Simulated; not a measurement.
Values are calculated unless marked as measured or tabulated.
Q: The mean radii <r> (bohr) of the occupied orbitals of an atom or ion are listed with their occupations. Code: a radial shooting solver on a logarithmic mesh with Libxc functionals. Model: scalar-relativistic Kohn-Sham, LDA (Slater exchange, VWN5 correlation), spin-polarised, spherical densities, finite nucleus; Fermi nuclear charge, rms radius of each element as measured or else 0.836 A^(1/3) + 0.57 fm.

orbital  occ.      <r>
1s up       1  0.01367
1s down     1  0.01367
2s up       1  0.05735
2s down     1  0.05735
2p up       3  0.05340
2p down     3  0.05340
3s up       1   0.1479
3s down     1   0.1479
3p up       3   0.1520
3p down     3   0.1520
3d up       5   0.1381
3d down     5   0.1381
4s up       1   0.3188
4s down     1   0.3187
4p up       3   0.3424
4p down     3   0.3423
4d up       5   0.3534
4d down     5   0.3531
4f up       7   0.3451
4f down     7   0.3446
5s up       1   0.6265
5s down     1   0.6259
5p up       3   0.6813
5p down     1   0.6811

Name the element and its charge. Open shells, if any, are filled with parallel spins first.

A: Z = 92, uranium, charge +26: U26+ in [Kr] 4d10 4f14 5s2 5p4. The 1s radius gives Z: for a bare nucleus <r> = (2 gamma + 1)/(2Z) with gamma = sqrt(1 - (Z/c)^2), 0.01349 bohr for Z = 92, and screening makes it slightly larger (0.01367 here). The occupations add up to 66, and the charge is Z minus that.

Time and hardware: the run behind this took 0.25 s of wall time on one thread (processor not recorded).
